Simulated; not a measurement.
Consider the ligand exchange at a B–Br bond: `FB(F)Br` + `C=N` → `C=NB(F)F` + HBr.

Computed with an electronic-structure code on PBE0-D4/def2-TZVP structures; ΔE is electronic, products minus reactants. CBS: MP2 limit from def2 TZ/QZ plus the TZ coupled-cluster correction, frozen cores. This one scheme is used for every species. Functionals use def2-TZVPP. For Br outer-core shells are correlated without core-valence functions, which leaves a few kJ/mol of doubt a bond. Scalar relativity is left out up to krypton. Each species was taken in one conformer, which may not be the lowest.

CCSD(T)/CBS gives +2.1 kJ/mol.

Another level gave -8.5 kJ/mol. Which?
A. LDA (SPW92)/def2-TZVPP
B. B2PLYP/def2-TZVPP
C. BLYP-D4/def2-TZVPP
D. RPA@PBE/def2-TZVPP

C. BLYP-D4 -8.5, B2PLYP -3.6, RPA@PBE/def2-TZVPP 4.8, LDA (SPW92) -13.1 kJ/mol.

Largest T1 diagnostic among the species: 0.013.

Leaving LDA and LC-ωPBE aside and taking each functional with its dispersion term where it has one, the values, not all of them listed here, spread over 11.1 kJ/mol, from CAM-B3LYP-D4 to PBE-QIDH. LDA lies −10.4 kJ/mol from PBE without D4. At CCSD(T), def2-SVP lies −10.1 kJ/mol from the extrapolated value and def2-TZVPP −0.2 kJ/mol. In def2-TZVPP, CCSD(T) changes the Hartree–Fock value by +8.6 kJ/mol (the triples alone add +1.8 kJ/mol) and MP2 changes it by +11.2 kJ/mol.

CCSD(T)/CBS has its own doubt, a few kJ/mol and more with outer-core shells, so smaller differences from it don't rank the levels.

Wall-clock times of runs on species here (2 to 7 atoms): CCSD(T)/def2-SVP single point (4 runs), 0.45 to 3.1 s each; LC-wPBE/def2-TZVPP single point (3 runs), 0.55 to 2 s each; B3LYP-D4/def2-TZVPP single point (4 runs), 0.55 to 2.7 s each; PBE0-D4/def2-TZVP vibrational analysis (4 runs), 3.5 to 74 s each. They ran on 2 to 4 threads of various AMD EPYC and Arm Neoverse processors (where recorded). Some hosts were shared, so the times are rough. The program was a development build.
